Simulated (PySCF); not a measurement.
An unknown gives this computed stick spectrum. The calculation used TDDFT CAM-B3LYP/def2-SVPD, vertical, gas phase, core orbitals frozen in the response (PySCF 2.14.0, density-fitted response routines). Geometries: PBE0-D3(BJ)/def2-SVP, one conformer each.

```
state  λ (nm)       f
   S1   191.6  0.0018
   S2   191.2  0.0007
   S3   186.7   0.138
   S4   183.3   0.023
   S5   176.3   0.086
   S6   172.9  0.0032
   S7   171.3   0.064
   S8   170.5  0.0043
   S9   168.8  0.0027
  S10   164.5   0.027
```

Task: Which candidate is it?
A. `C=CC(Cl)(Cl)Cl`
B. `CCOC(=O)OC`
C. `CCOCC(=O)O`

Result: A. Its S1 lies at 6.47 eV; the nearest of the others has S1 at 7.14 eV. S1 is HOMO-1→LUMO+1 (41%), HOMO→LUMO+1 (34%). Löwdin shares by element: HOMO carbon 64% or more, chlorine 26% or more; LUMO carbon 46% or more, chlorine 28% or more (atoms not listed hold the other 25%). At the same level the other candidates give, for their lowest levels:
- `CCOC(=O)OC`: 174 nm (f 0.000); 151 nm (f 0.015); 147 nm (f 0.017); 145 nm (f 0.033); 140 nm (f 0.248); T1 6.70 eV; HOMO -10.02, LUMO 1.19 eV
- `CCOCC(=O)O`: 214 nm (f 0.000); 172 nm (f 0.047); 169 nm (f 0.010); 158 nm (f 0.020); 150 nm (f 0.015); HOMO -9.16, LUMO 0.91 eV

Conformer computed: `[CH2:1]=[CH:2][C:3]([Cl:4])([Cl:5])[Cl:6]`: C1–C2–C3–Cl4 -2°.
Triplets come from the Tamm–Dancoff approximation.

Timing: 3 timed runs behind this (TDDFT CAM-B3LYP/def2-SVPD; inputs of 9 to 15 atoms) needed 2.1 to 4.3 min of wall time each, on one thread of Arm Neoverse V1 (where recorded). Some hosts were shared, so the times are rough.
